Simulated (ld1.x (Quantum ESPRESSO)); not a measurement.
## Pseudopotential generation for thallium (Tl): ultrasoft, PBE, fully relativistic.

ld1.x (Quantum ESPRESSO) 7.5 input, shortened:

```
&input
   title='Tl', zed=81., rel=2, dft='PBE', iswitch=3,
   config='[Xe] 4f14 5d10 6s2 6p1', rel_dist='average'
 /
 &inputp
   pseudotype=3, tm=.true., lloc=-2, rcloc=1.50,
   nlcc=.true., new_core_ps=.true., rcore=1.10
 /
6
6S  1  0   2.00   0.00  1.90  2.30  0.0
6S  1  0   0.00  -0.35  1.90  2.30  0.0
6P  2  1   1.00   0.00  2.55  2.90  0.0
6P  2  1   0.00   2.87  2.55  2.90  0.0
5D  3  2  10.00   0.00  1.75  1.95  0.0
5D  3  2   0.00  -0.20  1.75  1.95  0.0
 &test
   configts(1)='5d10 6s2 6p1'
 /
```

Open shells are filled in proportion to 2j + 1 (rel_dist='average').

(1) Is the overlap operator S = 1 + Σ q|β⟩⟨β| positive definite (Bessel basis up to 400 Ry)?

A Bessel basis up to 400 Ry misses an occupied level by 0.24 Ry, so cutoffs and ghosts were not judged.

## Answers

(1) Yes: its lowest eigenvalue is 0.28 (s channel).

Its largest configuration-test error is -2.1 meV (5d10 6s2 6p0). Test run stopped at test 2 of 7 (negative rho).

Cost: the run behind this took 2 s of wall time on one thread (processor not recorded).
